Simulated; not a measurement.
The numbers below are computed, except where a source is named.
All-electron atom: the zirconium ion Zr2+ in [Kr] 4d2 (the NIST ground configuration).

Level of theory: Dirac Kohn-Sham, BLYP, spin-unpolarised, spherical densities, point nucleus; open shells fill j = l - 1/2 first (a radial shooting solver on a logarithmic mesh with Libxc functionals).

Energy parts (eV):
| part | energy |
|---|---|
| total | -97926.583 |
| kinetic | 101205.905 |
| electron-nucleus | -235765.268 |
| Hartree | 39742.195 |
| exchange-correlation | -3109.415 |

Orbitals (lengths in bohr, moments of r in powers of bohr):
orbital  occ.  eigenvalue (eV)   <1/r>
1s1/2       2        -17835.46   41.26
2s1/2       2        -2483.229   9.341
2p1/2       2        -2274.675   9.317
2p3/2       4        -2188.758   8.914
3s1/2       2        -418.7397   3.160
3p1/2       2        -341.1240   3.055
3p3/2       4        -327.4447   2.958
3d3/2       4        -190.5174   2.755
3d5/2       6        -188.0184   2.730
4s1/2       2         -68.7945   1.123
4p1/2       2         -47.9332  0.9999
4p3/2       4         -46.1375  0.9733
4d3/2       2         -17.3025  0.6549
4d5/2       0         -17.1493  0.6493
5s1/2       0         -16.2125  0.4047
5p1/2       0         -11.9748  0.3414
5p3/2       0         -11.7474  0.3355

The highest occupied level is 4d3/2 at -17.303 eV. For comparison, the ionisation energy in NIST's Atomic Spectra Database is 23.170 eV (semi-empirical). In exact Kohn-Sham theory the highest level is minus the ionisation energy, but local and semilocal functionals leave it too shallow, through self-interaction and a potential that decays too fast; potentials with the right tail come closer.

Beside tabulated values, note that spin-unpolarised runs miss the spin-polarisation part of the exchange energy of open shells.

The run behind this needed 0.17 s of wall time on one thread (processor not recorded).
